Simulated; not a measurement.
Consider the formal hydrolysis of a B–N bond: `COB(N)Br` + H₂O → `COB(O)Br` + NH₃.

Isolated molecules relaxed with PBE0-D4/def2-TZVP; ΔE leaves out vibrations. CBS: MP2 limit from def2 TZ/QZ plus the TZ coupled-cluster correction, frozen cores. This one scheme is used for every species. DFT in def2-TZVPP. B3LYP here is the variant with VWN-RPA as its local correlation; programs differ in this. For Br outer-core shells are correlated without core-valence functions, which leaves a few kJ/mol of doubt a bond. Scalar relativity is left out up to krypton. One conformer a species, not always the lowest.

(1) Is it downhill or uphill in electronic energy at CCSD(T)/CBS, and by how much? (Estimate.)

(2) What do these levels give: r2SCAN-D4, B3LYP-D4, ωB97X-V, ωB97M-V, PBE, r2SCAN, B3LYP, CCSD/def2-TZVPP, HF/def2-QZVPP, MP2/def2-QZVPP, MP2/CBS(def2), CCSD/CBS(def2)? (Estimate.)

Largest T1 diagnostic among the species: 0.011.

Results:

(1) The program gave: Downhill: ΔE = -0.16 eV.

(2) Computed: r2SCAN-D4 -0.21, B3LYP-D4 -0.18, ωB97X-V -0.19, ωB97M-V -0.19, PBE -0.19, r2SCAN -0.22, B3LYP -0.21, CCSD/def2-TZVPP -0.19, HF/def2-QZVPP -0.23, MP2/def2-QZVPP -0.15, MP2/CBS(def2) -0.13, CCSD/CBS(def2) -0.16 eV.

In def2-TZVPP, CCSD(T) changes the Hartree–Fock value by +0.04 eV (the triples alone add −0.00 eV) and MP2 changes it by +0.06 eV.

Wall times of runs on species here (3 to 10 atoms): B97M-V/def2-TZVPP single point (3 runs), 0.55 to 9.5 s each on 2 to 4 threads; PBE0-D4/def2-TZVP relaxation (4 runs), 0.8 to 95 s each on 2 to 4 threads, plus one NVIDIA H100 GPU for one of the runs. They ran on AMD EPYC 7R13 or Arm Neoverse V1 (where recorded). Some hosts and some GPUs were shared, and the program was a development build.
